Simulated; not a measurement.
All-electron atom: the fermium ion Fm20+ in [Hg] (the NIST ground configuration).

All-electron calculation, non-relativistic Kohn-Sham, PBE, spin-polarised, spherical densities, point nucleus; relativity is left out, which matters for an element this heavy. Program: a radial shooting solver on a logarithmic mesh with Libxc functionals.

Energy parts (hartree):
total: -31156.5803
kinetic: 31151.6509
electron-nucleus: -72569.0495
Hartree: 10741.3694
exchange-correlation: -480.5511

Orbitals (lengths in bohr, moments of r in powers of bohr):
| orbital | occ. | eigenvalue (hartree) | <r> |
|---|---|---|---|
| 1s | 2 | -4406.655 | 0.01511 |
| 2s | 2 | -791.2114 | 0.06306 |
| 2p | 6 | -768.1725 | 0.05312 |
| 3s | 2 | -217.3547 | 0.1559 |
| 3p | 6 | -205.8954 | 0.1475 |
| 3d | 10 | -184.4846 | 0.1274 |
| 4s | 2 | -69.22506 | 0.3270 |
| 4p | 6 | -63.77219 | 0.3249 |
| 4d | 10 | -53.56977 | 0.3178 |
| 4f | 14 | -39.35016 | 0.2981 |
| 5s | 2 | -27.16400 | 0.6387 |
| 5p | 6 | -24.84969 | 0.6546 |
| 5d | 10 | -20.67149 | 0.6903 |
| 6s | 2 | -13.95451 | 1.139 |

The highest occupied level is 6s at -379.72 eV. Virial ratio -V/T = 2.00016. The density falls to 0.001 e/bohr^3 at r = 2.10 bohr.

Timing: the run behind this took 0.41 s (wall time) on one thread (processor not recorded).
